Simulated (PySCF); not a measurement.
Ge(OMe)2Cl2, C₂H₆Cl₂GeO₂.
Bonds: Ge1–O2, Ge1–O7, Ge1–Cl12, Ge1–Cl13, O2–C3, O7–C8. Hydrogens: H4, H5, H6 on C3; H9, H10, H11 on C8.

Computed by this run: PBE0-D3(BJ)/def2-SVP geometry optimisation, gas phase in PySCF 2.14.0; density fitting, grid level 1; the optimiser is geomeTRIC in internal coordinates, started from a GFN2-xTB structure with every atom displaced at random (about 0.03 Å).

At the end of the run (lengths in Å): C3–H4 1.104, Ge1–Cl12 2.144, C3–H6 1.104, C8–H10 1.099, C8–H11 1.104, O7–C8 1.410, C8–H9 1.104, Ge1–O7–C8 120.4°, Ge1–O2–C3 121.5°, O2–Ge1–O7 106.1°, O2–Ge1–Cl12 111.4°, O7–Ge1–O2–C3 177°, O2–Ge1–O7–C8 -178°, H4–C3–O2–Ge1 -63°.

**Question.** These geometries were met on the way; a selection of coordinates is given. Order them by energy above the end point, lowest first.
A. C3–H4 1.011, Ge1–Cl12 2.206, C3–H6 1.047, C8–H10 1.043, C8–H11 1.073, O7–C8 1.439, C8–H9 1.075, Ge1–O7–C8 128.4°, Ge1–O2–C3 128.5°, O2–Ge1–O7 102.3°, O2–Ge1–Cl12 107.6°, O7–Ge1–O2–C3 -179°, O2–Ge1–O7–C8 178°, H4–C3–O2–Ge1 -69°
B. C3–H4 1.098, Ge1–Cl12 2.168, C3–H6 1.099, C8–H10 1.097, C8–H11 1.100, O7–C8 1.431, C8–H9 1.102, Ge1–O7–C8 126.2°, Ge1–O2–C3 126.0°, O2–Ge1–O7 104.4°, O2–Ge1–Cl12 109.8°, O7–Ge1–O2–C3 -177°, O2–Ge1–O7–C8 177°, H4–C3–O2–Ge1 -65°
C. C3–H4 1.104, Ge1–Cl12 2.144, C3–H6 1.104, C8–H10 1.099, C8–H11 1.104, O7–C8 1.410, C8–H9 1.104, Ge1–O7–C8 120.4°, Ge1–O2–C3 121.5°, O2–Ge1–O7 106.1°, O2–Ge1–Cl12 111.4°, O7–Ge1–O2–C3 177°, O2–Ge1–O7–C8 -178°, H4–C3–O2–Ge1 -63°
D. C3–H4 1.108, Ge1–Cl12 2.149, C3–H6 1.106, C8–H10 1.102, C8–H11 1.105, O7–C8 1.408, C8–H9 1.105, Ge1–O7–C8 123.5°, Ge1–O2–C3 123.7°, O2–Ge1–O7 104.8°, O2–Ge1–Cl12 111.2°, O7–Ge1–O2–C3 -177°, O2–Ge1–O7–C8 177°, H4–C3–O2–Ge1 -64°

**Answer.** C (0.000 eV), D (0.010 eV), B (0.064 eV), A (0.584 eV).

```tsv
step	E above end (eV)	rms distance from the end, all atoms (Å)	largest force (eV/Å)	rms shift of all bonds from the end (Å)
12	0.000	0.000	0.021	0.000
2	0.010	0.108	0.267	0.003
1	0.064	0.146	0.898	0.011
0	0.584	0.211	4.928	0.044
```

Rows stand in the order of the answer.

The PBE0-D3(BJ)/def2-SVP geometry optimisation behind this (13 atoms in its input) needed 8.5 min of wall time on one thread of Intel Xeon at 2.5 GHz, with a peak memory of 0.64 GiB. The host was shared with other jobs, which can slow a run.
